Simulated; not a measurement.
Results at the PBE0-D4/def2-TZVP geometry: HOMO–LUMO gap (PBE/def2-TZVPP) 3.63 eV; size of the dipole moment (B3LYP/def2-TZVPP) 0.10 D; vertical ionisation energy (CCSD(T)/def2-TZVPP) 9.86 eV.

Which molecule gave them?
A. `[SiH3][GaH2]`
B. `[SiH3][O][Ga]([Br])[Br]`
C. `[CH3][Ga]([Cl])[I]`
D. `C[CH2][Ga]([Cl])[O]C(C)C`

A. The others give `C[CH2][Ga]([Cl])[O]C(C)C`: 5.15, 1.49, 10.03; `[SiH3][O][Ga]([Br])[Br]`: 4.65, 0.31, 11.14; `[CH3][Ga]([Cl])[I]`: 4.41, 2.44, 9.84.

B3LYP here is the variant with VWN-RPA as its local correlation; programs differ in this.

Wall-clock times of runs on species here: PBE0-D4/def2-TZVP vibrational analysis (3 runs), 41 s to 4.1 min each. They ran on 2 threads (processor not recorded), plus one NVIDIA H100 GPU for one of the runs. Some shared GPUs; development build.
